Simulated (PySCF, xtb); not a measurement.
Si(Me)(OH)(SeH)2 (CH6OSe2Si), SMILES C[Si]([SeH])([SeH])O. One conformer was computed; it need not be the lowest.

Harmonic wavenumbers (cm⁻¹) from GFN2-xTB in xtb at its own minimum, in rising order: 28, 74, 85, 106, 123, 154, 171, 193, 249, 288, 380, 582, 595, 727, 778, 818, 823, 931, 1355, 1456, 1456, 2082, 2098, 3044, 3052, 3056, 3628.

What does PBE0-D3(BJ)/def2-SVP (PySCF) give at its own minimum? (Estimate from the structure and the level; the computed values follow.)

103, 113, 148, 162, 184, 200, 220, 246, 308, 344, 450, 631, 654, 730, 770, 803, 850, 920, 1265, 1420, 1421, 2458, 2461, 3063, 3172, 3183, 3924. Paired by order, the mean absolute difference is 84 cm⁻¹ and the zero-point energies are 40.5 and 43.2 kcal/mol.
